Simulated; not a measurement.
Reactions of C₃H₉BO (`CCB(C)O`).

Calculated with an electronic-structure code (gas phase, PBE0-D4/def2-TZVP geometries, no zero-point term in ΔE). CCSD(T)/CBS adds triple-zeta CCSD(T) − MP2 to the extrapolated MP2 energy (def2 sets, frozen cores). This one scheme is used for every species, atoms too. Functionals use def2-TZVPP. Open shells (•) are unrestricted, without spin–orbit coupling. Spin–orbit coupling would lower the free atoms: a little for B, C, O. For Br, Ga, Mg, Se outer-core shells are correlated without core-valence functions, so the limit isn't a true one: a few kJ/mol of doubt a bond, and 10 to 20 or more in all where bonds break to atoms. Scalar relativity is left out up to krypton. Each species was taken in one conformer, which may not be the lowest.

| reaction | CCSD(T)/CBS(def2) (kJ/mol) |
| --- | --- |
| `CCB(C)O` + `[OH][Mg][Br]` → `CCB(O)Br` + `[CH3][Mg][OH]` | ? |
| `CCB(C)O` + `OC(O)[SiH2][SiH3]` → `CB(O)[SiH2][SiH3]` + `CCC(O)O` | 4 |
| `CCB(C)O` → `CBOCC` | ? |
| `CCB(C)O` + `C[O][Ga]([SH])[O][SiH3]` → `CCB(O)O[SiH3]` + `C[O][Ga]([CH3])[SH]` | -60 |
| `CCB(C)O` + `N=C[SeH]` → `CC[Se]C=N` + `CBO` | 28 |
| `CCB(C)O` + H₂O → `CCB(O)O` + CH₄ | -131 |
| `CCB(C)O` + `O[SiH](O)[SiH3]` → `CB(O)[SiH3]` + `CC[SiH](O)O` | 13 |
| `CCB(C)O` → B• + 3 C• + 9 H• + O• | 5605 |
| `CCB(C)O` + HBr → `CB(O)Br` + `CC` | -93 |
| `CCB(C)O` + NH₃ → `CCB(N)O` + CH₄ | ? |

**Question.** Fill in the missing values. (Estimate.)

**Answer.** Computed: `CCB(C)O` + `[OH][Mg][Br]` → `CCB(O)Br` + `[CH3][Mg][OH]`: +139.0 kJ/mol; `CCB(C)O` → `CBOCC`: +76.8 kJ/mol; `CCB(C)O` + NH₃ → `CCB(N)O` + CH₄: -99.4 kJ/mol.

Largest T1 diagnostic: 0.014, for B•.

Wall times of runs on species here (2 to 15 atoms): PBE0-D4/def2-TZVPP single point (25 runs), 0.2 to 22 s each on 2 to 4 threads, plus one NVIDIA H100 GPU for 3 of the runs; PBE0-D4/def2-TZVP vibrational analysis (19 runs), 0.8 s to 5 min each on 2 to 4 threads, plus one NVIDIA H100 GPU for 2 of the runs. They ran on various AMD EPYC, Arm Neoverse and Intel Xeon processors (where recorded). Some hosts and some GPUs were shared, and the program was a development build.
